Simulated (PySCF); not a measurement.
**Fr⁷⁵⁺: ionisation energy**

Fr⁷⁵⁺ [Ne] 3s2 → Fr⁷⁶⁺ [Ne] 3s1 [3s1/2^1, M_J = 1/2], as a difference of total energies. All numbers are calculated (PySCF 2.14, the two-component X2C-1e Hamiltonian, in an even-tempered Gaussian basis (17 s from 29 bohr⁻², ratio 2.4; 14 p from 38 bohr⁻², ratio 2.4; 4 d from 120 bohr⁻², ratio 2.6; 4 f from 180 bohr⁻², ratio 2.6)). Correlated levels: 1s2 frozen; the 44 highest virtual spinors dropped. "Screened" scales the spin-orbit matrix elements by Boettger's factors to mimic the two-electron term; Breit and QED terms are absent.

| method | ionisation energy (eV) |
| --- | --- |
| GHF (spin-free) | 10432.1 |
| GMP2 (spin-free) | 10435.3 |
| GHF (screened spin-orbit) | 10430.3 |
| GMP2 (screened spin-orbit) | 10434.3 |

Question: How much does correlation contribute at GMP2 (screened spin-orbit)?

Answer: 10434.3 − (10430.3) = 4.0 eV, measured against GHF (screened spin-orbit).

Breit and QED terms and the two-electron picture change are absent.

For comparison: 10420 ± 100 eV (theoretical estimate listed by NIST; NIST Atomic Spectra Database, ionization energies).
